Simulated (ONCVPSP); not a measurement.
# cerium (Ce) ONCV: all-electron and pseudo phase curves

```
Element                 : cerium (Ce)
Generator               : ONCVPSP 4.0.1
Type                    : optimised norm-conserving Vanderbilt (ONCV)
Functional              : PBE
Relativity              : fully relativistic
Frozen core             : [Kr] 4d10
Valence charge          : 12
Reference configuration : 4f1 5s2 5p6 5d1 6s1.5 6p0.5
Partial waves           : 5s+6s: rc 2.75 bohr, ncon 4, nbas 7, qcut 5.1 1/bohr, 2 projectors; 5p+6p: rc 3.40 bohr, ncon 5, nbas 10, qcut 4.4 1/bohr, 2 projectors; 5d: rc 4.00 bohr, ncon 4, nbas 9, qcut 3.7 1/bohr, 2 projectors, debl 3.5 Ha; 4f: rc 1.30 bohr, ncon 4, nbas 8, qcut 15.4 1/bohr, 2 projectors, debl 2.5 Ha
Local potential         : polynomial inside 0.90 bohr (lpopt 1, dvloc0 1 Ha)
Core correction         : Teter function, fcfact 5.25, rcfact 1.75
```

Open shells are filled in proportion to 2j + 1.

The phase is arctan(r·R′/R) of the radial function R(r), unwrapped; energies in Ha, scanned from -3 to 5 Ha. A pole is an energy at which the radial function vanishes at the test radius. The pseudo phase is shifted by a multiple of π to meet the all-electron one at the reference energy, and phase errors are pseudo minus all-electron; the curves can meet again beyond the range given. Levels narrower than the energy grid can be missing from the lists of poles. Where the grid stepped over a known ghost or core level, its pole and its step of π were put in at the level’s energy.

| channel | radius (bohr) | reference energy (Ha) | poles, all-electron | poles, pseudo | unbroken range about the reference energy with phases within 0.05 rad | phase error 1 Ha above the reference energy (rad) |
| --- | --- | --- | --- | --- | --- | --- |
| s | 2.79 | -0.15 | -1.43, 1.87 | -1.43, 1.83, 4.87 | below 2.8 | -0.001 |
| p3/2 | 3.44 | -0.06 | -0.80, 1.24, 4.27 | -0.81, -0.80, 1.24, 4.05 | -0.8 to 2.3 | -0.000 |
| p1/2 | 3.44 | -0.06 | -0.91, 1.13, 4.10 | -0.91, -0.18, 1.14, 3.98 | -0.2 to 2.3 | +0.001 |
| d5/2 | 4.07 | -0.13 | -0.02, 1.29, 3.42 | -0.38, 0.06, 1.49, 3.42 | -0.1 to -0.1 | +0.236 |
| d3/2 | 4.07 | -0.13 | -0.03, 1.27, 3.39 | -0.08, 0.56, 1.49, 3.39 | -0.2 to -0.1 | -0.487 |
| f7/2 | 1.32 | -0.21 | 0.85 | 0.85 | the whole range | +0.000 |
| f5/2 | 1.32 | -0.23 | 0.82 | 0.82 | the whole range | +0.000 |

Note: ghosts flagged at negative energy: s at -181.5 eV, p3/2 at -22.2 eV, d5/2 at -12.5 eV, p1/2 at -4.8 eV; no localised positive-energy state flagged. A true bound ghost makes a file unfit for plane-wave use.

Phases in the f7/2 channel:

| E (Ha) | all-electron | pseudo |
| --- | --- | --- |
| -2.98 | 1.094 | 1.094 |
| -2.76 | 1.060 | 1.060 |
| -2.54 | 1.019 | 1.019 |
| -2.32 | 0.968 | 0.968 |
| -2.10 | 0.903 | 0.903 |
| -1.88 | 0.817 | 0.817 |
| -1.66 | 0.700 | 0.700 |
| -1.44 | 0.534 | 0.534 |
| -1.22 | 0.297 | 0.297 |
| -1.00 | -0.026 | -0.026 |
| -0.78 | -0.401 | -0.401 |
| -0.56 | -0.742 | -0.742 |
| -0.34 | -1.000 | -1.000 |
| -0.12 | -1.182 | -1.182 |
| 0.10 | -1.313 | -1.313 |
| 0.32 | -1.410 | -1.410 |
| 0.54 | -1.486 | -1.486 |
| 0.76 | -1.548 | -1.548 |
| 0.98 | -1.601 | -1.601 |
| 1.20 | -1.649 | -1.649 |
| 1.42 | -1.693 | -1.693 |
| 1.64 | -1.735 | -1.735 |
| 1.86 | -1.777 | -1.777 |
| 2.08 | -1.821 | -1.821 |
| 2.30 | -1.868 | -1.868 |
| 2.52 | -1.919 | -1.919 |
| 2.74 | -1.978 | -1.978 |
| 2.96 | -2.046 | -2.046 |
| 3.18 | -2.129 | -2.128 |
| 3.40 | -2.231 | -2.231 |
| 3.62 | -2.361 | -2.360 |
| 3.84 | -2.528 | -2.526 |
| 4.06 | -2.738 | -2.735 |
| 4.28 | -2.989 | -2.985 |
| 4.50 | -3.260 | -3.254 |
| 4.72 | -3.516 | -3.510 |
| 4.94 | -3.732 | -3.726 |

The ONCVPSP run behind this needed 9.1 s (wall time) on one thread (processor not recorded).
